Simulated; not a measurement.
Reaction (silylene formation by 1,1-elimination): `C[SiH](Cl)[SiH2]O` → `C[SiH2]Cl` + `O[SiH]`

Isolated molecules relaxed with PBE0-D4/def2-TZVP; ΔE leaves out vibrations. CBS: MP2 limit from def2 TZ/QZ plus the TZ coupled-cluster correction, frozen cores. This one scheme is used for every species. DFT in def2-TZVPP. B3LYP here is the variant with VWN-RPA as its local correlation; programs differ in this. Each species was taken in one conformer, which may not be the lowest.

(1) Is it downhill or uphill in electronic energy at CCSD(T)/CBS, and by how much? (Estimate.)

(2) What do these levels give: PBE-D4, r2SCAN-D4, B3LYP-D4, B2PLYP, B3LYP, HF/def2-TZVPP, MP2/def2-TZVPP, CCSD/def2-TZVPP, MP2/def2-QZVPP, HF/CBS(def2), MP2/CBS(def2), CCSD/CBS(def2)? (An estimate is asked.)

Largest T1 diagnostic among the species: 0.016.

Answers

(1) The program gave: Uphill: ΔE = +175.6 kJ/mol.

(2) The calculation gave: PBE-D4 184.2, r2SCAN-D4 194.5, B3LYP-D4 172.6, B2PLYP 164.3, B3LYP 154.4, HF/def2-TZVPP 156.0, MP2/def2-TZVPP 180.1, CCSD/def2-TZVPP 165.0, MP2/def2-QZVPP 184.1, HF/CBS(def2) 155.1, MP2/CBS(def2) 187.6, CCSD/CBS(def2) 172.5 kJ/mol.

The D4 term adds +18.2 kJ/mol with B3LYP and +10.2 kJ/mol with PBE0; it sums over pairs of atoms, weighted by their polarisabilities, and B3LYP, whose exchange is more repulsive, gets the larger term. From PBE to PBE0 (25 % exact exchange), in def2-TZVPP and without D4, ΔE moves by +10.6 kJ/mol.

Wall times of runs on species here (4 to 12 atoms): PBE-D4/def2-TZVPP single point (3 runs), 0.4 to 3.5 s each; r2SCAN-D4/def2-TZVPP single point (3 runs), 0.8 to 7 s each; PBE0-D4/def2-TZVP relaxation (3 runs), 2.1 to 60 s each; PBE0-D4/def2-TZVP vibrational analysis (2 runs), 6 to 74 s each. They ran on 2 to 4 threads of Arm Neoverse V1 or Arm Neoverse V2 (where recorded). Some hosts were shared with other jobs. The program was a development build.
